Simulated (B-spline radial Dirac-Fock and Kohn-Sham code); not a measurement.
**Es⁷⁹⁺: scattering cross sections and density moments**

System: Es⁷⁹⁺, [Ar] 3d2.

Calculated with an atomic code on a B-spline grid, using Dirac-Fock orbitals of the configuration average with a finite nucleus.

| Item | Value |
| --- | --- |
| Sum of ⟨r⟩ | 1.661 bohr |
| Sum of ⟨r²⟩ | 0.2061 bohr² |
| Sum of ⟨1/r⟩ | 644.71 per bohr |
| Langevin diamagnetic susceptibility | -0.163 × 10⁻⁶ cm³/mol |
| Lamb shielding (α²/3)Σ⟨1/r⟩ | 11440 ppm |

Coherent scattering is the Thomson cross section weighted by f₀², without anomalous dispersion; incoherent scattering is Klein-Nishina weighted by S. The Lamb formula is the non-relativistic shielding expression. Electron correlation is left out. A dash stands where the photon energy is too low for the impulse approximation behind that column.

| hν (keV) | coherent (b) | incoherent (b) | incoherent per electron (b) |
| --- | --- | --- | --- |
| 2 | 265.6 | – | – |
| 5 | 262.8 | – | – |
| 8.0478 | 257.8 | – | – |
| 17.4793 | 230.7 | – | – |
| 20 | 221.5 | – | – |
| 30 | 182.4 | – | – |
| 50 | 117.8 | – | – |
| 500 | 3.983 | 5.151 | 0.258 |
